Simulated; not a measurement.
Initial-state core-level shifts of the radium ion Ra+ when its valence configuration changes from [Rn] 7s1. Method: Dirac Kohn-Sham, PBE, spin-unpolarised, spherical densities, point nucleus; open shells are shared between the two j in proportion to 2j + 1; computed with a radial shooting solver on a logarithmic mesh with Libxc functionals. Shifts are changes of the shell-averaged eigenvalues in eV (positive: less bound).

valence          4s      4f      5s      5d
7p1          -1.307  -1.306  -1.302  -1.291
5f0.5 7s0.5  +0.554  +0.560  +0.573  +0.545
5f1          +0.661  +0.672  +0.698  +0.655
6d1          +0.994  +0.995  +0.992  +1.004
6d0.5 7s0.5  +0.515  +0.516  +0.514  +0.520

Cost: 6 timed runs behind this needed 0.21 to 0.31 s of wall time each (median 0.24 s), on one thread (processor not recorded).
